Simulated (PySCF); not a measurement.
# Core levels of `[I][Hg][I]`, HgI$_{2}$

Bonds: Hg1-I2 2.606 Å, Hg1-I3 2.606 Å.

Level of theory for the core levels: PBE0/pcSseg-1 (x2c-TZVPall-2c with s functions decontracted on Hg, x2c-TZVPall-2c with s functions decontracted on I), gas phase, Gaussian nuclear model, structure from PBE0-D3(BJ)/def2-SVP (PySCF integrals, density fitting).

Spinor energies are not binding energies: they lack relaxation and carry the functional's self-interaction error, while the splittings of deep shells compare well with spectra.

**Question.** List the spinor energies −ε of Hg1 between 25 eV and 9 keV with their spin–orbit splittings (two-component X2C with spin–orbit coupling (screened-nuclear two-electron part)).

**Answer.** 
| shell | −ε (eV) | splitting (eV) |
| --- | --- | --- |
| 3s | 3519.5 |  |
| 3p1/2 | 3247.8 | 432.20 |
| 3p3/2 | 2815.6 |  |
| 3d3/2 | 2367.7 | 92.37 |
| 3d5/2 | 2275.3 |  |
| 4s | 785.0 |  |
| 4p1/2 | 668.1 | 104.76 |
| 4p3/2 | 563.4 |  |
| 4d3/2 | 372.6 | 19.77 |
| 4d5/2 | 352.8 |  |
| 4f5/2 | 105.47 | 4.12 |
| 4f7/2 | 101.35 |  |
| 5s | 125.64 |  |
| 5p1/2 | 86.55 | 18.35 |
| 5p3/2 | 68.19 |  |

**Question.** List the spinor energies −ε of I2 between 25 eV and 9 keV with their spin–orbit splittings (two-component X2C with spin–orbit coupling (screened-nuclear two-electron part)).

**Answer.** 
```tsv
shell	−ε (eV)	splitting (eV)
2s	5126.3	
2p1/2	4806.1	298.12
2p3/2	4508.0	
3s	1045.3	
3p1/2	912.9	56.66
3p3/2	856.2	
3d3/2	623.4	11.72
3d5/2	611.6	
4s	187.81	
4p1/2	141.04	11.09
4p3/2	129.95	
4d3/2	54.21	1.74
4d5/2	52.47
```

Run time: the PySCF run behind this (3 atoms in its input) took 5.6 min on one thread of AMD EPYC 9R45, with a peak memory of 2 GiB. The host was shared, so the time is rough.
